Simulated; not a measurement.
Consider the formal exchange of groups at the Al–Zn bond: `B[CH2][Zn][AlH][SiH3]` + CH₃OH → `[OH][AlH][SiH3]` + `B[CH2][Zn][CH3]`.

Calculated with an electronic-structure code (gas phase, PBE0-D4/def2-TZVP geometries, no zero-point term in ΔE). CCSD(T)/CBS is the MP2 limit (def2-TZVPP, def2-QZVPP) plus CCSD(T) − MP2 in def2-TZVPP, frozen cores. This one scheme is used for every species. DFT in def2-TZVPP. Scalar relativity is left out up to krypton. Each species was taken in one conformer, which may not be the lowest.

```tsv
species	ωB97M-V energy (Eh)
`B[CH2][Zn][AlH][SiH3]`	-2378.89976
CH₃OH	-115.71773
`[OH][AlH][SiH3]`	-610.16704
`B[CH2][Zn][CH3]`	-1884.52477
```

Work out ΔE.

ΔE = (-610.16704) + (-1884.52477) − (-2378.89976) − (-115.71773) = -0.07432 Eh = -195.1 kJ/mol. CCSD(T)/CBS gives -197.5 kJ/mol.

Largest T1 diagnostic among the species: 0.014.

In def2-TZVPP, CCSD(T) changes the Hartree–Fock value by −19.1 kJ/mol (the triples alone add −1.8 kJ/mol) and MP2 changes it by −38.9 kJ/mol.

Wall-clock time of a run on species here: CCSD(T)/def2-QZVPP single point, 87 s. It ran on 2 threads (processor not recorded). Development build of the program.
